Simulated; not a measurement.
Input:

Input:
```yaml
crystal:
  periodic: [false, false, false]
  atoms:
    - {symbol: Ag, position_ang: [-0.00000000, -0.00000000, -0.63988361]}
    - {symbol: C, position_ang: [0.00000000, 0.00000000, 1.51185450]}
    - {symbol: O, position_ang: [0.00000000, 0.00000000, 2.62542533]}
basis:
  gaussian:
    orbitals: def2-TZVPD
hamiltonian:
  xc: {name: B97M-V}
total_charge: 1
output: {forces: true}
```

Predict the final energy.

-260.05825 Eh (B97M-V/def2-TZVPD). The basis has 117 functions.
